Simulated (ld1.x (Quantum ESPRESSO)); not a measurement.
**berkelium (Bk), TM: configuration errors across variants**

```
Element                 : Bk
Generator               : ld1.x (Quantum ESPRESSO) 7.5
Type                    : norm-conserving Troullier–Martins (Kleinman–Bylander form)
Functional              : LDA (PZ)
Relativity              : scalar-relativistic
Frozen core             : [Rn] 5f8
Valence charge          : 3
Reference configuration : 6d1 7s1.5 7p0 (charge +0.5)
Partial waves           : 7p (bound, empty): rc 3.50 bohr; 6d (bound): rc 3.90 bohr; 7s (bound): rc 2.80 bohr
Local potential         : the s channel
Core correction         : none
```

All-electron excitation energies from the reference (eV): (1) 6d1 7s2 7p0 -3.056; (2) 6d1 7s1 7p0 4.444; (3) 6d1 7s0 7p0 17.783; (4) 6d0 7s2 7p1 -1.686; (5) 6d1 7s1 7p1 0.699; (6) 6d1 7s0 7p1 9.185; (7) 6d2 7s0 7p0 6.828.

3 further variants failed, have other tests or too few solved ones, and are left out.

A true bound ghost makes a file unfit for plane-wave use even where its test errors are small: the radial tests pick states by their node count and pass the ghost by.

Errors AE − PS in meV (a dash: test not solved or not reliable):

```tsv
change	(1)	(2)	(3)	(4)	(5)	(6)	(7)	bound ghosts
base	+6.3	+5.1	+120	+101	+4.6	+51	+75	none
core correction a·sin(br)/r model core inside 1.38 bohr	-0.4	-7.1	-88	-52	-4.4	-38	-28	none
wave 6d (bound): rc 3.90 bohr becomes 6d (bound): rc 5.78 bohr	+1.7	-1.1	+36	+139	+4.5	+24	+45	none
wave 7p (bound): rc 3.50 bohr becomes 7p (bound): rc 4.32 bohr	+6.3	+5.1	+120	+101	+2.9	+40	+75	none
```

(1) Give the same row for: all radii scaled by about 0.73 (s 2.04, p 2.56, d 2.84 bohr).

Results:

(1) +18, +24, +216, +388, +16, +108, +258; bound ghosts: p, s (extra level of the local part).

Run times: 5 timed runs behind this took 8.8 to 12 s of wall time each (median 10 s), on one thread (processor not recorded).
